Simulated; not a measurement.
The gradient vanishes at this geometry of Se2Cl2.

```xyz
4

Se     0.0000     0.0000    -1.2582
Se     0.0000     0.0000     1.2582
Cl     0.0000     0.0000    -3.3933
Cl     0.0000     0.0000     3.3933
```
Charge 0, spin multiplicity 1.

Q: A frequency calculation with PBE0-D3(BJ)/def2-TZVP, restricted as run follows. What does it show?

A: Saddle of order 2, 224i, 80i cm⁻¹. Harmonic wavenumbers (cm⁻¹): 224i, 80i, 66, 157, 163, 429, 432. The bends of this linear chain do not come in degenerate pairs: the restricted closed-shell solution breaks the cylindrical symmetry, and the wavenumbers and the order of the saddle belong to that solution. The lowest imaginary mode moves mainly Se1, Se2, Cl3, Cl4. Stepping along it and relaxing lowers the energy by 107.9 kJ/mol: the network is kept, and the end is a trans-bent chain Cl–Se–Se–Cl (that point against this one: Se–Se 2.21 against 2.52 Å; Cl–Se 2.28 against 2.14 Å; sorted bond angles differing by up to 39°), and the point group is then C2h (first-order saddle, 139i cm⁻¹). Further pushes lead 168.0 kJ/mol lower still, to a minimum (network as at the start; a twisted (dihedral 87°) chain Cl–Se–Se–Cl Cl[Se][Se]Cl; C2). The finite-difference Hessian keeps the D3 coordination weights fixed. At the first point: The multiplicity was held at 1; other spin states were not compared, and one may lie lower.
